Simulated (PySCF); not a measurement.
Cl₂Sn, charge +1, doublet, geometry from GFN2-xTB (such geometries of metal compounds can be far from the true shape) (a state made from the parent by changing its charge; the spin is typed, not shown lowest) (core potentials on Sn). Base run: DF-TPSS/def2-TZVPD (PySCF).

Input for PySCF:
```python
from pyscf import gto, scf, dft
import numpy

mol = gto.Mole()
mol.atom = '''
    Sn    0.00755256   -0.00709993    0.44602132
    Cl    1.31419946    1.64977004   -0.65225992
    Cl   -1.33641287   -1.62888789   -0.65956749
'''
mol.basis = 'def2-tzvpd'
mol.ecp = {'Sn': 'def2-tzvpd'}
mol.charge = 1
mol.spin = 1
mol.verbose = 4
mol.build()
print('smallest overlap eigenvalue', numpy.linalg.eigvalsh(mol.intor('int1e_ovlp'))[0])

mf = dft.UKS(mol)
mf.xc = 'tpss'
mf = mf.density_fit(auxbasis='def2-universal-jkfit')
mf.kernel()
mf.analyze()
```

Each row names what was changed in the base input. In the remove_linear_dep_ rows the trigger `lindep` was set to the same value as `threshold`, as in `scf.addons.remove_linear_dep_(mf, threshold=1e-2, lindep=1e-2)`.

```
change                               ΔE vs base (mEh)  basis functions  orbitals kept  SCF cycles        outcome
-----------------------------------  ----------------  ---------------  -------------  ----------  -------------
base                                            0.000              148            148          14      converged
cart = on                                      -2.942              170            170          14      converged
remove_linear_dep_ threshold = 1e-8             0.000              148            148          14      converged
remove_linear_dep_ threshold = 1e-5             0.000              148            148          14      converged
remove_linear_dep_ threshold = 1e-4             0.000              148            148          14      converged
remove_linear_dep_ threshold = 1e-6             0.000              148            148          14      converged
remove_linear_dep_ threshold = 1e-2                 -              148              -          50  not converged
remove_linear_dep_ threshold = 1e-3             0.000              148            148          14      converged
```

Open shells are given as the SCF converged; they aren't shown to be the lowest states, and a large step between rows can be another state.
